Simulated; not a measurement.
All-electron atom: Ac64+ in [Ar] 3d7. All-electron calculation, non-relativistic Kohn-Sham, TPSS, spin-polarised, spherical densities, point nucleus; open shells are filled with parallel spins first (spin-orbit coupling, left out, can overturn this in heavy ions); meta-GGA in the generalised Kohn-Sham scheme; relativity is left out, which matters for an element this heavy. Program: a radial shooting solver on a logarithmic mesh with Libxc functionals.

Unscreened Slater integrals over Kohn-Sham orbitals (hartree). They are taken over the spin-up orbitals. Empty in this configuration: 4s.

F0(3d,3d): 6.4926
F2(3d,3d): 3.3715
F4(3d,3d): 2.1846
F0(3d,3p): 5.9060
F2(3d,3p): 2.8170
G1(3d,3p): 2.8840
G3(3d,3p): 1.9623
F0(3d,3s): 5.6954
G2(3d,3s): 2.0282
F0(3d,4s): 3.5236
G2(3d,4s): 0.31883
F0(3p,3p): 5.5648
F2(3p,3p): 2.8058
F0(3p,3s): 5.3910
G1(3p,3s): 3.4287
F0(3p,4s): 3.4337
G1(3p,4s): 0.36214
F0(3s,3s): 5.2510
F0(3s,4s): 3.3926
G0(3s,4s): 0.27267
F0(4s,4s): 2.7894

Derived for the open shells (J is the average intra-shell exchange parameter used in DFT+U). 3d: Racah B = F2/49 - 5 F4/441 = 0.04404 hartree, C = 35 F4/441 = 0.1734 hartree, C/B = 3.94, F4/F2 = 0.648, J = (F2 + F4)/14 = 0.3969 hartree.

Timing: the run behind this took 0.11 s (wall time) on one thread (processor not recorded).
